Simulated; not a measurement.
All-electron atom: Ca6+ in [Ne] 3s2 3p2 (the NIST ground configuration).

All-electron calculation, non-relativistic Kohn-Sham, PW91, spin-unpolarised, spherical densities, point nucleus. Program: a radial shooting solver on a logarithmic mesh with Libxc functionals.

Energy parts (eV):
total: -18106.995
kinetic: 18092.569
electron-nucleus: -41396.453
Hartree: 6093.870
exchange-correlation: -896.981

Orbitals (lengths in bohr, moments of r in powers of bohr; r(max) is where P^2 peaks; r(90%) holds 90 % of the orbital's charge):
orbital  occ.  eigenvalue (eV)   r(max)  r(90%)
1s          2        -4041.804  0.05081   0.138
2s          2        -517.5024   0.3014   0.567
2p          6        -442.1964   0.2464   0.537
3s          2        -136.1204   0.9473    1.54
3p          2        -115.8478   0.9652    1.62
3d          0         -85.3236   0.9217    1.75
4s          0         -57.9473    2.178    3.14

The highest occupied level is 3p at -115.85 eV. The electron density at the nucleus is 5343 e/bohr^3. The density falls to 0.001 e/bohr^3 at r = 2.39 bohr. Virial ratio -V/T = 2.00080. For comparison, the ionisation energy in NIST's Atomic Spectra Database is 127.2 eV (semi-empirical). In exact Kohn-Sham theory the highest level is minus the ionisation energy, but local and semilocal functionals leave it too shallow, through self-interaction and a potential that decays too fast; potentials with the right tail come closer.

Beside tabulated values, note that spin-unpolarised runs miss the spin-polarisation part of the exchange energy of open shells.

The calculation behind this took 0.06 s on one thread of Arm Neoverse V2. The host was shared with other jobs.
